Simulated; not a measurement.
Consider the formal exchange of groups at the Si–F bond: `O=C[SiH2]F` + `[OH][Zn][CH2]Cl` → `O=C[SiH2][Zn][OH]` + `FCCl`.

Gas-phase electronic energies from the program, PBE0-D4/def2-TZVP geometries. CBS: MP2 limit from def2 TZ/QZ plus the TZ coupled-cluster correction, frozen cores. This one scheme is used for every species. Functionals use def2-TZVPP. Scalar relativity is left out up to krypton. Each species was taken in one conformer, which may not be the lowest.

`O=C[SiH2]F`:

```xyz
7

O     1.423    1.129   -0.870
C     0.288    0.724   -0.836
Si   -0.191   -0.491    0.568
F    -1.731   -0.899    0.427
H    -0.448    1.057   -1.605
H     0.645   -1.707    0.447
H     0.013    0.185    1.869
```

`[OH][Zn][CH2]Cl`:

```xyz
7

O     2.504   -0.218    0.176
Zn    0.759   -0.012   -0.058
C    -1.127    0.261   -0.379
Cl   -2.025   -0.325    1.063
H     2.780   -0.717    0.945
H    -1.391    1.310   -0.512
H    -1.501   -0.299   -1.235
```

`O=C[SiH2][Zn][OH]`:

Cartesian coordinates in Å:
```
O 0.643 -2.013 -0.321
C 0.456 -1.257 -1.244
Si -0.138 0.561 -0.963
Zn -0.304 0.788 1.360
O -0.460 1.058 3.113
H 0.631 -1.621 -2.285
H 0.854 1.451 -1.633
H -1.417 0.715 -1.717
H -0.265 0.318 3.689
```

`FCCl`:

```xyz
5

F     0.575    1.093    0.563
C    -0.113    0.074   -0.004
Cl    0.934   -1.331   -0.228
H    -0.468    0.384   -0.987
H    -0.928   -0.220    0.655
```

CCSD(T)/CBS gives +1.63 eV.

Question: Another level gave +1.59 eV. Which?
A. MP2/def2-TZVPP
B. PBE0/def2-TZVPP
C. r2SCAN/def2-TZVPP
D. CCSD(T)/def2-TZVPP

Answer: D. CCSD(T)/def2-TZVPP 1.59, r2SCAN 1.47, PBE0 1.38, MP2/def2-TZVPP 1.75 eV.

Largest T1 diagnostic among the species: 0.017.

From PBE to PBE0 (25 % exact exchange), in def2-TZVPP and without D4, ΔE moves by +0.07 eV.

Wall-clock times of runs on species here (5 to 9 atoms): PBE0-D4/def2-TZVPP single point (4 runs), 0.6 to 4.4 s each; CCSD(T)/def2-TZVPP single point (2 runs), 2.4 to 33 s each; PBE0-D4/def2-TZVP relaxation (3 runs), 19 s to 4.5 min each; PBE0-D4/def2-TZVP vibrational analysis (3 runs), 9.5 s to 2.5 min each. They ran on 2 to 4 threads of various AMD EPYC and Arm Neoverse processors. The hosts were shared, so the times are rough. The program was a development build.
